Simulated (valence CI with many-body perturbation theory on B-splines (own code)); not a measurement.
**Lr80+: E2, M1 decay**

Method: configuration interaction combined with many-body perturbation theory (CI+MBPT): five valence electrons over a frozen Dirac-Fock core [Ar], a basis of 7 s, 7 p, 8 d, 6 f, 4 g, 1 h functions for each j, with the one-electron correlation potential Σ1 (screened to all orders), the two-electron term Σ2, the three-electron term Σ3, Breit, model QED; selected single and double excitations, second order for the rest (own B-spline code, finite nucleus).

The last digits are not significant, and no measured levels were compared; by estimate large intervals hold to a few tenths of a per cent, small ones and those within an open d or f shell to about a per cent. The list stops below the first excitations out of the core. Only levels of the ground parity were solved; by the run's estimate the other parity begins above the list, which can be wrong where configurations are misplaced.

Lines 1 to 14 of 14 in falling wavelength, among levels below 3175.9 × 10³ cm⁻¹, chosen from the decays that carry over 1 % of a level's rate. Wavelengths and rates use the calculated energies. Electric multipoles are in the length gauge, E1 and E2 with the static RPA response of the core. S is in atomic units (e²a₀⁴ for E2 and M2, e²a₀⁶ for E3), for M1 in squared Bohr magnetons. Weak lines are less certain than strong ones. Lines between different terms over intervals too small for the method are left out, as are lines whose strength nearly cancels. The highest levels of a list are the least certain.

Levels are named by their leading jj configuration (3d3/2^4 stands for four electrons in 3d with j = 3/2), which in mixed levels can hold well under half, so a name can repeat and another be missing. Letters in brackets count levels of one name in rising energy.

| λ vac (nm) | Upper | Lower | Type | A (s⁻¹) | S (a.u.) |
| --- | --- | --- | --- | --- | --- |
| 120.2 | (3d3/2^3 3d5/2^2) J=9/2 | (3d3/2^3 3d5/2^2) J=7/2 [a] | M1 | 4.02e+03 | 2.59e+00 |
| 111.1 | (3d3/2^3 3d5/2^2) J=9/2 | (3d3/2^3 3d5/2^2) J=11/2 | M1 | 4.66e+03 | 2.37e+00 |
| 53.08 | (3d3/2^3 3d5/2^2) J=1/2 | (3d3/2^3 3d5/2^2) J=3/2 [a] | M1 | 9.67e+04 | 1.07e+00 |
| 37.45 | (3d3/2^3 3d5/2^2) J=5/2 [b] | (3d3/2^3 3d5/2^2) J=5/2 [a] | M1 | 9.44e+04 | 1.10e+00 |
| 3.892 | (3d3/2^3 3d5/2^2) J=5/2 [a] | (3d3/2^4 3d5/2) J=5/2 | M1 | 4.65e+08 | 6.10e+00 |
| 3.717 | (3d3/2^3 3d5/2^2) J=7/2 [a] | (3d3/2^4 3d5/2) J=5/2 | M1 | 1.90e+08 | 2.89e+00 |
| 3.661 | (3d3/2^3 3d5/2^2) J=3/2 [a] | (3d3/2^4 3d5/2) J=5/2 | M1 | 3.96e+08 | 2.88e+00 |
| 3.605 | (3d3/2^3 3d5/2^2) J=9/2 | (3d3/2^4 3d5/2) J=5/2 | E2 | 1.13e+05 | 6.13e-05 |
| 3.526 | (3d3/2^3 3d5/2^2) J=5/2 [b] | (3d3/2^4 3d5/2) J=5/2 | M1 | 2.39e+06 | 2.33e-02 |
| 3.526 | (3d3/2^3 3d5/2^2) J=5/2 [b] | (3d3/2^4 3d5/2) J=5/2 | E2 | 4.04e+05 | 1.18e-04 |
| 3.468 | (3d3/2^3 3d5/2^2) J=7/2 [b] | (3d3/2^4 3d5/2) J=5/2 | M1 | 1.25e+07 | 1.55e-01 |
| 3.425 | (3d3/2^3 3d5/2^2) J=1/2 | (3d3/2^4 3d5/2) J=5/2 | E2 | 3.56e+05 | 2.99e-05 |
| 3.178 | (3d3/2^3 3d5/2^2) J=3/2 [b] | (3d3/2^4 3d5/2) J=5/2 | M1 | 1.64e+07 | 7.81e-02 |
| 3.178 | (3d3/2^3 3d5/2^2) J=3/2 [b] | (3d3/2^4 3d5/2) J=5/2 | E2 | 2.27e+05 | 2.63e-05 |

Timing: the run behind this took 2.8 min of wall time on one thread of Intel Xeon Platinum 8175M (Skylake/Cascade Lake). The host was shared with other jobs, which can slow a run.
